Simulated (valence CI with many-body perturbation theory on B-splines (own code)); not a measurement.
## Hs94+: electric-dipole lines

Level of theory: relativistic CI+MBPT: four valence electrons over a frozen Dirac-Fock core [Ne], radial functions for each j: 11 s, 11 p, 9 d, 7 f, 5 g, 2 h, 1 i, with the one-electron correlation potential Σ1 (screened to all orders), the two-electron term Σ2, the three-electron term Σ3, Breit, model QED; selected single and double excitations, second order for the rest (own B-spline code, finite nucleus).

No measured spectrum was set against this ion. As an estimate, large intervals hold to a few tenths of a per cent, small ones and those within an open d or f shell to about a per cent.

Lines 201 to 250 of 274 in falling wavelength, among levels below 458.86 Ry, chosen from the strongest by gf and those to the six lowest levels. Wavelengths and rates use the calculated energies. Electric multipoles are in the length gauge, E1 and E2 with the static RPA response of the core. Weak lines are less certain than strong ones. Lines between different terms over intervals too small for the method are left out, as are lines whose strength nearly cancels. The highest levels of a list are the least certain.

Levels are named by their leading jj configuration (3d3/2^4 stands for four electrons in 3d with j = 3/2), which in mixed levels can hold well under half, so a name can repeat and another be missing. Letters in brackets count levels of one name in rising energy.

```csv
λ vac (nm),Upper,Lower,A (s⁻¹),log gf,Branch %
0.4320,(3s^2 3p1/2 3d3/2) J=1,(3s^2 3p1/2^2) J=0,2.15e+14,0.26,100.0
0.4318,(3s 3p1/2 3d3/2^2) J=1 [b],(3s 3p1/2^2 3d3/2) J=1,1.50e+14,0.10,86.3
0.4318,(3s^2 3d3/2 3d5/2) J=1,(3s^2 3p1/2 3d5/2) J=2,1.77e+14,0.17,98.4
0.4309,(3s 3p1/2 3d3/2^2) J=2 [b],(3s 3p1/2^2 3d3/2) J=1,3.99e+13,-0.26,18.0
0.4299,(3s 3p1/2 3p3/2 3d3/2) J=2 [e],(3s 3p1/2^2 3p3/2) J=2,6.54e+13,-0.04,30.0
0.4286,(3s 3p1/2 3p3/2 3d3/2) J=1 [d],(3s 3p1/2^2 3p3/2) J=2,1.51e+12,-1.90,0.7
0.4260,(3s 3p1/2 3p3/2 3d3/2) J=2 [f],(3s^2 3p1/2 3d3/2) J=2,7.93e+13,0.03,24.3
0.4254,(3s 3p1/2 3p3/2 3d3/2) J=2 [f],(3s 3p1/2^2 3p3/2) J=1,7.41e+09,-4.00,0.0
0.4207,(3s 3p1/2 3p3/2 3d3/2) J=2 [f],(3s 3p1/2^2 3p3/2) J=2,3.12e+12,-1.38,1.0
0.4195,(3s^2 3d3/2^2) J=0 [b],(3s 3p1/2^2 3p3/2) J=1,1.46e+12,-2.42,0.4
0.3864,(3s 3p1/2 3p3/2 3d5/2) J=2 [a],(3s^2 3p1/2 3d3/2) J=2,5.54e+09,-4.21,0.0
0.3860,(3s 3p1/2 3p3/2 3d5/2) J=2 [a],(3s 3p1/2^2 3p3/2) J=1,9.60e+10,-2.97,0.7
0.3847,(3s 3p1/2 3p3/2 3d5/2) J=3 [a],(3s^2 3p1/2 3d3/2) J=2,7.85e+09,-3.91,0.2
0.3827,(3s 3p1/2 3p3/2 3d5/2) J=3 [b],(3s^2 3p1/2 3d3/2) J=2,1.01e+09,-4.81,0.0
0.3820,(3s 3p1/2 3p3/2 3d5/2) J=2 [a],(3s 3p1/2^2 3p3/2) J=2,5.46e+11,-2.22,4.2
0.3820,(3s 3p1/2 3p3/2 3d5/2) J=1 [a],(3s^2 3p1/2 3d3/2) J=2,1.42e+11,-3.03,3.1
0.3815,(3s 3p1/2 3p3/2 3d5/2) J=1 [a],(3s 3p1/2^2 3p3/2) J=1,6.44e+11,-2.38,14.2
0.3810,(3s 3p1/2 3p3/2 3d5/2) J=2 [b],(3s^2 3p1/2 3d3/2) J=2,6.26e+11,-2.17,3.4
0.3806,(3s 3p1/2 3p3/2 3d5/2) J=2 [b],(3s 3p1/2^2 3p3/2) J=1,3.71e+11,-2.40,2.0
0.3803,(3s 3p1/2 3p3/2 3d5/2) J=3 [a],(3s 3p1/2^2 3p3/2) J=2,2.23e+11,-2.47,5.4
0.3801,(3s 3p1/2 3p3/2 3d5/2) J=3 [c],(3s^2 3p1/2 3d3/2) J=2,4.49e+10,-3.17,0.1
0.3793,(3s 3p1/2 3p3/2 3d5/2) J=1 [b],(3s^2 3p1/2 3d3/2) J=2,4.97e+09,-4.49,0.0
0.3789,(3s^2 3p3/2 3d5/2) J=2,(3s^2 3p1/2 3p3/2) J=2,2.62e+11,-2.55,12.6
0.3788,(3s 3p1/2 3p3/2 3d5/2) J=1 [b],(3s 3p1/2^2 3p3/2) J=1,1.49e+11,-3.02,0.6
0.3784,(3s 3p1/2 3p3/2 3d5/2) J=3 [b],(3s 3p1/2^2 3p3/2) J=2,1.72e+09,-4.59,0.0
0.3777,(3s 3p1/2 3p3/2 3d5/2) J=1 [a],(3s 3p1/2^2 3p3/2) J=2,1.02e+10,-4.18,0.2
0.3774,(3s^2 3p3/2 3d5/2) J=2,(3s^2 3p1/2 3p3/2) J=1,6.47e+09,-4.16,0.3
0.3771,(3s 3p1/2 3p3/2 3d5/2) J=2 [c],(3s^2 3p1/2 3d3/2) J=2,2.59e+10,-3.56,0.2
0.3768,(3s 3p1/2 3p3/2 3d5/2) J=3 [d],(3s^2 3p1/2 3d3/2) J=2,8.15e+08,-4.92,0.0
0.3767,(3s 3p1/2 3p3/2 3d5/2) J=2 [b],(3s 3p1/2^2 3p3/2) J=2,5.87e+11,-2.20,3.2
0.3767,(3s 3p1/2 3p3/2 3d5/2) J=2 [c],(3s 3p1/2^2 3p3/2) J=1,2.15e+11,-2.64,1.6
0.3766,(3s 3p1/2 3p3/2 3d5/2) J=1 [c],(3s^2 3p1/2 3d3/2) J=2,4.13e+10,-3.58,0.5
0.3762,(3s 3p1/2 3p3/2 3d5/2) J=1 [c],(3s 3p1/2^2 3p3/2) J=1,6.29e+10,-3.40,0.7
0.3759,(3s 3p1/2 3p3/2 3d5/2) J=3 [c],(3s 3p1/2^2 3p3/2) J=2,9.32e+11,-1.86,1.8
0.3758,(3s 3p1/2 3p3/2 3d5/2) J=0,(3s 3p1/2^2 3p3/2) J=1,2.40e+12,-2.29,28.9
0.3755,(3s^2 3p3/2 3d5/2) J=3,(3s^2 3p1/2 3p3/2) J=2,8.58e+09,-3.90,0.2
0.3750,(3s 3p1/2 3p3/2 3d5/2) J=1 [b],(3s 3p1/2^2 3p3/2) J=2,4.17e+11,-2.58,1.7
0.3746,(3s 3p1/2 3p3/2 3d5/2) J=2 [d],(3s^2 3p1/2 3d3/2) J=2,1.40e+10,-3.83,0.0
0.3742,(3s 3p1/2 3p3/2 3d5/2) J=2 [d],(3s 3p1/2^2 3p3/2) J=1,2.03e+11,-2.67,0.2
0.3733,(3s^2 3p3/2 3d5/2) J=1,(3s^2 3p1/2 3p3/2) J=2,3.99e+11,-2.60,11.5
0.3729,(3s 3p1/2 3p3/2 3d5/2) J=2 [c],(3s 3p1/2^2 3p3/2) J=2,7.77e+10,-3.09,0.6
0.3726,(3s 3p1/2 3p3/2 3d5/2) J=3 [d],(3s 3p1/2^2 3p3/2) J=2,2.55e+10,-3.43,0.0
0.3725,(3s 3p1/2 3p3/2 3d5/2) J=1 [c],(3s 3p1/2^2 3p3/2) J=2,1.09e+10,-4.17,0.1
0.3719,(3s^2 3p3/2 3d5/2) J=1,(3s^2 3p1/2 3p3/2) J=1,2.20e+10,-3.86,0.6
0.3705,(3s^2 3d3/2 3d5/2) J=3,(3s^2 3p1/2 3d3/2) J=2,5.15e+07,-6.13,0.0
0.3705,(3s 3p1/2 3p3/2 3d5/2) J=2 [d],(3s 3p1/2^2 3p3/2) J=2,3.63e+11,-2.43,0.3
0.3691,(3s^2 3d3/2 3d5/2) J=2,(3s^2 3p1/2 3d3/2) J=2,5.62e+10,-3.24,0.0
0.3686,(3s^2 3d3/2 3d5/2) J=2,(3s 3p1/2^2 3p3/2) J=1,3.72e+10,-3.42,0.0
0.3683,(3s^2 3d3/2 3d5/2) J=1,(3s^2 3p1/2 3d3/2) J=2,1.47e+10,-4.05,0.0
0.3679,(3s^2 3d3/2 3d5/2) J=1,(3s 3p1/2^2 3p3/2) J=1,6.65e+09,-4.39,0.0
```

The run behind this needed 3.3 min (wall time) on one thread of Arm Neoverse V1. The host was shared with other jobs.
